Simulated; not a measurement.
Reactions of CH6GeO3 (`[CH3][Ge]([OH])([OH])[OH]`).

Calculated with an electronic-structure code (gas phase, PBE0-D4/def2-TZVP geometries, no zero-point term in ΔE). CBS: MP2 limit from def2 TZ/QZ plus the TZ coupled-cluster correction, frozen cores. This one scheme is used for every species. Double bonds are as drawn, so ΔE can hold a change between cis and trans. def2 core potentials past Kr. For Br, Ga, Ge, Hf, Li outer-core shells are correlated without core-valence functions, which leaves a few kJ/mol of doubt a bond. Scalar relativity is left out up to krypton. Each species was taken in one conformer, which may not be the lowest.

```json
{"reaction": "`[CH3][Ge]([OH])([OH])[OH]` + `C=CCO` → `[OH][Ge]([OH])([OH])[OH]` + `C=CCC`", "MP2/CBS(def2) (kcal/mol)": "-22.2", "CCSD(T)/CBS(def2) (kcal/mol)": "-21.0"}
{"reaction": "`[CH3][Ge]([OH])([OH])[OH]` + `C=N/C([SiH3])=C\\Cl` → `[CH3][Ge]([OH])([OH])[Cl]` + `C=N/C([SiH3])=C\\O`", "MP2/CBS(def2) (kcal/mol)": "-4.9", "CCSD(T)/CBS(def2) (kcal/mol)": "-5.8"}
{"reaction": "`[CH3][Ge]([OH])([OH])[OH]` + `F[SiH]([AlH2])[GeH3]` → `[CH3][Ge]([OH])([OH])[GeH3]` + `O[SiH](F)[AlH2]`", "MP2/CBS(def2) (kcal/mol)": "-15.3", "CCSD(T)/CBS(def2) (kcal/mol)": "-14.3"}
{"reaction": "`[CH3][Ge]([OH])([OH])[OH]` + `[Li][O]C` → `C[O][Ge]([CH3])([OH])[OH]` + `[Li][OH]`", "MP2/CBS(def2) (kcal/mol)": "-0.2", "CCSD(T)/CBS(def2) (kcal/mol)": "0.1"}
{"reaction": "`[CH3][Ge]([OH])([OH])[OH]` + `[F][Hf]([F])([F])[Br]` → `[CH3][Ge]([OH])([OH])[F]` + `[OH][Hf]([F])([F])[Br]`", "MP2/CBS(def2) (kcal/mol)": "0.7", "CCSD(T)/CBS(def2) (kcal/mol)": "0.9"}
{"reaction": "`[CH3][Ge]([OH])([OH])[OH]` + `[CH3][Ga]([NH2])[OH]` → `C[O][Ga]([CH3])[NH2]` + `[OH][GeH]([OH])[OH]`", "MP2/CBS(def2) (kcal/mol)": "28.3", "CCSD(T)/CBS(def2) (kcal/mol)": "26.6"}
{"reaction": "`[CH3][Ge]([OH])([OH])[OH]` + `N=CCl` → `C/N=C/Cl` + `[OH][GeH]([OH])[OH]`", "MP2/CBS(def2) (kcal/mol)": "16.7", "CCSD(T)/CBS(def2) (kcal/mol)": "16.3"}
```

Largest T1 diagnostic: 0.014, for `[F][Hf]([F])([F])[Br]`.

Wall times of runs on species here (3 to 14 atoms): PBE0-D4/def2-TZVP relaxation (21 runs), 2.3 to 92 s each on 2 to 4 threads, plus one NVIDIA H100 GPU for 3 of the runs; PBE0-D4/def2-TZVP vibrational analysis (17 runs), 5.5 s to 3.3 min each on 2 to 4 threads, plus one NVIDIA H100 GPU for one of the runs. They ran on various AMD EPYC, Arm Neoverse and Intel Xeon processors (where recorded). Some hosts and some GPUs were shared, and the program was a development build.
